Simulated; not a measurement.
U XXIII, 70 electrons, occupied as [Xe] 4f14 5d2. Method: non-relativistic Kohn-Sham, PBE, spin-polarised, spherical densities, point nucleus; open shells are filled with parallel spins first (spin-orbit coupling, left out, can overturn this in heavy ions); relativity is left out, which matters for an element this heavy; computed with a radial shooting solver on a logarithmic mesh with Libxc functionals.

X-ray form factor f0, the Fourier transform of the density (f0(0) = 70):

sin(theta)/lambda (1/angstrom),f0 (electrons)
0.05,69.796
0.1,69.190
0.15,68.204
0.2,66.872
0.25,65.239
0.3,63.355
0.4,59.058
0.5,54.418
0.6,49.799
0.8,41.492
1,34.812
1.25,28.292
1.5,23.214
2,16.628

The calculation behind this took 0.23 s of wall time on one thread (processor not recorded).
